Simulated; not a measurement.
Values are calculated unless marked as measured or tabulated.
Mean orbital radii <r> (bohr) of neutral uranium, [Rn] 5f3 6d1 7s2, at several levels of relativity; Dirac values are averaged over j with weights 2j + 1. Spin-unpolarised spherical Kohn-Sham, PBEsol, point nucleus unless stated (finite: rms radius 5.8571 fm), a radial shooting solver on a logarithmic mesh with Libxc functionals. A level marked "c x" has the speed of light scaled by that factor and shares open shells by 2j + 1; other Dirac levels either fill j = l - 1/2 first or share by 2j + 1.

shell       non-rel.  scalar-rel., finite nucleus  Dirac, low j first  Dirac, c x 10  change of magnitude, last against first (%)
4p            0.3653                       0.3450              0.3428         0.3651                                        -0.06
4d            0.3616                       0.3581              0.3583         0.3615                                        -0.01
4f            0.3487                       0.3546              0.3552         0.3488                                        +0.01
5s            0.7565                       0.6673              0.6676         0.7557                                        -0.10
5p            0.7892                       0.7512              0.7478         0.7888                                        -0.05
5d            0.8795                       0.8833              0.8856         0.8796                                        0.00
6s             1.688                        1.472               1.475          1.686                                        -0.11
6p             1.900                        1.820               1.816          1.899                                        -0.04
5f             1.306                        1.498               1.525          1.308                                        +0.10
6d             2.968                        3.273               3.320          2.971                                        +0.09
7s             4.665                        4.047               4.066          4.660                                        -0.11
7p (empty)     6.009                        6.039               6.034          6.009                                        -0.01

Timing: 4 timed runs behind this took 0.15 to 0.23 s of wall time each, on one thread of Arm Neoverse V2. The hosts were shared with other jobs, which can slow a run.
